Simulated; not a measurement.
The numbers below are computed, except where a source is named.
Species: neutral plutonium. Configuration: [Rn] 5f6 7s2.

Code: a radial shooting solver on a logarithmic mesh with Libxc functionals. Model: scalar-relativistic Kohn-Sham, PBE, spin-unpolarised, spherical densities, finite nucleus; Fermi nuclear charge, rms radius 5.8948 fm.

Energy parts (eV):
| part | energy |
|---|---|
| total | -804073.51 |
| kinetic | 952877.34 |
| electron-nucleus | -2042192.98 |
| Hartree | 298591.45 |
| exchange-correlation | -13349.33 |

Orbitals (lengths in bohr, moments of r in powers of bohr; r(max) is where P^2 peaks):
| orbital | occ. | eigenvalue (eV) | <r^4> | <1/r> | <r^2> | r(max) |
|---|---|---|---|---|---|---|
| 1s | 2 | -122174.5 | 1.747e-07 | 127.4 | 0.0002464 | 0.007817 |
| 2s | 2 | -23034.33 | 0.00002367 | 30.06 | 0.003670 | 0.04673 |
| 2p | 6 | -19005.43 | 0.00002199 | 24.83 | 0.003316 | 0.04016 |
| 3s | 2 | -5855.536 | 0.0008333 | 11.06 | 0.02350 | 0.1324 |
| 3p | 6 | -4742.310 | 0.001009 | 9.598 | 0.02540 | 0.1357 |
| 3d | 10 | -3804.669 | 0.0007812 | 8.882 | 0.02119 | 0.1110 |
| 4s | 2 | -1509.569 | 0.01665 | 4.836 | 0.1080 | 0.2945 |
| 4p | 6 | -1146.009 | 0.02333 | 4.234 | 0.1266 | 0.3157 |
| 4d | 10 | -789.9306 | 0.02913 | 3.824 | 0.1378 | 0.3185 |
| 4f | 14 | -416.5555 | 0.03240 | 3.483 | 0.1353 | 0.2756 |
| 5s | 2 | -336.6811 | 0.2923 | 2.197 | 0.4570 | 0.6086 |
| 5p | 6 | -223.0443 | 0.4849 | 1.890 | 0.5831 | 0.6771 |
| 5d | 10 | -106.0052 | 0.9866 | 1.572 | 0.8076 | 0.7625 |
| 6s | 2 | -48.8895 | 7.295 | 0.9303 | 2.247 | 1.294 |
| 6p | 6 | -22.3965 | 19.48 | 0.7262 | 3.568 | 1.559 |
| 7s | 2 | -3.8458 | 598.0 | 0.3018 | 19.41 | 3.493 |
| 5f | 6 | -1.9894 | 23.58 | 0.9618 | 2.724 | 0.9910 |
| 6d | 0 | -1.3239 | 656.3 | 0.3612 | 17.03 | 2.474 |
| 7p | 0 | -0.9667 | 3855 | 0.1927 | 47.51 | 5.169 |

The highest occupied level is 5f at -1.989 eV. The density falls to 0.001 e/bohr^3 at r = 5.23 bohr. For comparison, the ionisation energy in NIST's Atomic Spectra Database is 6.026 eV (measured). In exact Kohn-Sham theory the highest level is minus the ionisation energy, but local and semilocal functionals leave it too shallow, through self-interaction and a potential that decays too fast; potentials with the right tail come closer. Summed over all electrons, <r^2> = 98.24 bohr^2, which gives a Langevin (diamagnetic) susceptibility term of -77.8 x 10^-6 cm^3/mol.

Beside tabulated values, note that spin-unpolarised runs miss the spin-polarisation part of the exchange energy of open shells, and scalar-relativistic runs lack spin-orbit coupling.

Run time: the run behind this needed 0.27 s (wall time) on one thread (processor not recorded).
